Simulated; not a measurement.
The cluster Al2Cu (the lowest doublet isomer of a short search). Total charge 0; doublet. Geometry PBE0-D4/def2-TZVP, basis def2-TZVP.

```xyz
3

Al   -0.102    1.427    0.055
Al   -0.994   -0.800   -0.648
Cu    1.096   -0.626    0.593
```

```json
{"run": "A", "HOMO (eV)": "-4.74", "LUMO (eV)": "-2.91"}
{"run": "B", "HOMO (eV)": "-4.54", "LUMO (eV)": "-3.24"}
{"run": "C", "HOMO (eV)": "-4.27", "LUMO (eV)": "-3.49"}
{"run": "D", "HOMO (eV)": "-5.13", "LUMO (eV)": "-2.08"}
{"run": "E", "HOMO (eV)": "-6.77", "LUMO (eV)": "-0.96"}
```

LC-ωPBE has ω = 0.4 bohr⁻¹. The structure comes from a short search, and lower isomers may exist.

HOMO and LUMO are taken over both spins.

**Question.** The runs used BHLYP, LC-ωPBE, PBE0, r2SCAN, r2SCANh. Estimate which is which.

**Answer.** A PBE0 (25 % exact exchange); B r2SCANh (10 % exact exchange); C r2SCAN (0 % exact exchange); D BHLYP (50 % exact exchange); E LC-ωPBE (range-separated). Exact exchange lowers occupied and raises empty levels; among semilocal functionals meta-GGAs tend to open the gap a little, and such runs are hard to tell apart. The gap grows from 0.78 eV (r2SCAN) to 5.82 eV (LC-ωPBE). At LC-ωPBE/def2-TZVP the charge 0 doublet is spin-contaminated (final ⟨S²⟩ up to 0.94, 0.75 for a pure state).

Time and hardware: 5 timed runs behind this (inputs of 3 atoms) took 7.5 to 17 s of wall time each (median 9 s), on 2 threads of Arm Neoverse V2. Of these: LC-wPBE/def2-TZVP single point, 8 s; PBE0-D4/def2-TZVP single point, 13 s. The times give a sense of scale, and aren't a controlled comparison. The hosts were shared with other jobs. The program was a development build.
